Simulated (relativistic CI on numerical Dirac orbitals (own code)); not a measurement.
## Magnetism of Lr4+, 5f13, in a crystal field

Calculated by Dirac-Coulomb-Breit CI, KLI orbitals optimised for each configuration, model QED, valence Slater integrals scaled by 0.75, one configuration in a parametric crystal field (own radial code).

Field parameters in Wybourne normalisation; cubic f-shell fields have B⁴₄ = √(5/14) B⁴₀ and B⁶₄ = −√(7/2) B⁶₀. The field is a parameter set, without covalency.

S is read from ⟨S²⟩ = S(S + 1).

Powder χT (cm³ K mol⁻¹) by Van Vleck's formula, with temperature-independent terms:

| Field | 2 K | 5 K | 10 K | 20 K | 50 K | 100 K | 200 K | 300 K |
| --- | --- | --- | --- | --- | --- | --- | --- | --- |
| D3d, B20 = 1160, B40 = -620, B43 = -6180, B60 = -1220, B63 = 90, B66 = -330 cm⁻¹ | 1.03 | 1.04 | 1.05 | 1.07 | 1.12 | 1.21 | 1.4 | 1.57 |
| D3h, B20 = -1390, B40 = -230, B60 = -490, B66 = -200 cm⁻¹ | 1.98 | 1.99 | 2 | 2.02 | 2.09 | 2.2 | 2.35 | 2.44 |
| Oh, B40 = 3030, B60 = 470 cm⁻¹ | 0.675 | 0.688 | 0.708 | 0.749 | 0.871 | 1.07 | 1.47 | 1.79 |
| Oh, B40 = -4900, B60 = 1490 cm⁻¹ | 1.15 | 1.15 | 1.16 | 1.17 | 1.2 | 1.25 | 1.36 | 1.47 |
| Oh, B40 = -4570, B60 = 480 cm⁻¹ | 1.14 | 1.14 | 1.15 | 1.16 | 1.21 | 1.28 | 1.43 | 1.58 |
| Oh, B40 = 5360, B60 = 2170 cm⁻¹ | 0.671 | 0.675 | 0.684 | 0.7 | 0.749 | 0.83 | 0.992 | 1.15 |

Problem. For D3d, B20 = 1160, B40 = -620, B43 = -6180, B60 = -1220, B63 = 90, B66 = -330 cm⁻¹: what effective moment follows at 300 K?

Solution. μ_eff = √(8χT) = 3.55 μB. The LS value g√(J(J + 1)) of the free ion's ²F°7/2 level is 4.54 μB.
